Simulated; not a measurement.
Results at the PBE0-D4/def2-TZVP geometry: LUMO energy (PBE/def2-TZVPP) -0.20 eV; size of the dipole moment (B3LYP/def2-TZVPP) 1.11 D; size of the dipole moment (ωB97M-V/def2-TZVPP) 1.07 D.

Each molecule was computed in one conformer, which needn't be the lowest.

Problem. Which molecule gave them?
A. `CSC([SiH3])S`
B. `CN(C)C#CO`
C. `C=COC(=C)N`
D. `S=C1BO1`

Solution. B. The others give `C=COC(=C)N`: -0.54, 2.10, 2.08; `CSC([SiH3])S`: -1.04, 1.73, 1.75; `S=C1BO1`: -3.55, 2.27, 2.30.

B3LYP here is the variant with VWN-RPA as its local correlation; programs differ in this.

Wall time of a run on species here: PBE0-D4/def2-TZVP vibrational analysis, 46 s. It ran on 2 threads of Arm Neoverse V1. Shared host; development build.
